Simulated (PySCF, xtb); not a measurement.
Al2(mu-OMe)2(H)4 (C2H10Al2O2), SMILES [O]([AlH2])C.[O]([AlH2])C (of the two monomers; the molecule is their bridged dimer), neutral, multiplicity 1.

Harmonic wavenumbers (cm⁻¹) from GFN2-xTB (xtb) at its own minimum, in rising order: 40, 50, 71, 115, 133, 187, 202, 253, 344, 355, 367, 402, 419, 451, 482, 513, 584, 683, 775, 805, 1064, 1088, 1138, 1139, 1140, 1140, 1412, 1412, 1474, 1474, 1478, 1479, 1784, 1789, 1791, 1797, 2976, 2977, 2978, 2980, 2986, 2988.

Problem. What does B3LYP-D3(BJ)/def2-SVP (PySCF) give at its own minimum? (Estimate from the structure and the level; the computed values follow.)

Solution. 55, 56, 60, 96, 149, 170, 213, 341, 407, 445, 454, 479, 507, 531, 609, 637, 694, 754, 788, 810, 1106, 1155, 1180, 1181, 1208, 1209, 1472, 1473, 1479, 1480, 1480, 1481, 1917, 1921, 1921, 1931, 3021, 3022, 3113, 3113, 3114, 3114. Paired by order, the mean absolute difference is 65 cm⁻¹ and the zero-point energies are 68.2 and 72.0 kcal/mol.
